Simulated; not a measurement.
Reactions of `[CH3][AlH][TeH]`.

Program: an electronic-structure code. Geometries: PBE0-D4/def2-TZVP. ΔE: electronic, gas phase. CBS: MP2 limit from def2 TZ/QZ plus the TZ coupled-cluster correction, frozen cores. This one scheme is used for every species. Functionals use def2-TZVPP. B3LYP here is the variant with VWN-RPA as its local correlation; programs differ in this. def2 core potentials past Kr. For Te outer-core shells are correlated without core-valence functions, which leaves a few kJ/mol of doubt a bond. One conformer a species, not always the lowest.

```csv
reaction,B3LYP-D4 (eV),B2PLYP (eV)
`[CH3][AlH][TeH]` + `FCS` → `[CH3][AlH][S]CF` + H₂Te,0.08,0.11
`[CH3][AlH][TeH]` + H₂ → H₂Te + `[CH3][AlH2]`,1.10,1.10
`[CH3][AlH][TeH]` + SiH₄ → `[SiH3][TeH]` + `[CH3][AlH2]`,0.75,0.78
`[CH3][AlH][TeH]` + `CC[SiH](N)[SiH3]` → `[CH3][AlH][Te][SiH3]` + `CC[SiH2]N`,-0.64,-0.68
`[CH3][AlH][TeH]` + `N[SiH2]S[SiH](N)F` → `N[SiH2][AlH][TeH]` + `CS[SiH](N)F`,1.44,1.44
```

Q: Give the CCSD(T)/CBS values in the same order. (Estimate.)

A: the program gave: 0.13, 1.19, 0.78, -0.70, 1.47 eV.

Largest T1 diagnostic: 0.012, for `N[SiH2][AlH][TeH]`.

Wall times of runs on species here: PBE0-D4/def2-TZVP vibrational analysis (9 runs), 0.15 s to 2.2 min each. They ran on 2 to 4 threads of various AMD EPYC and Arm Neoverse processors (where recorded), plus one NVIDIA H100 GPU for one of the runs. Some shared hosts and GPUs; development build.
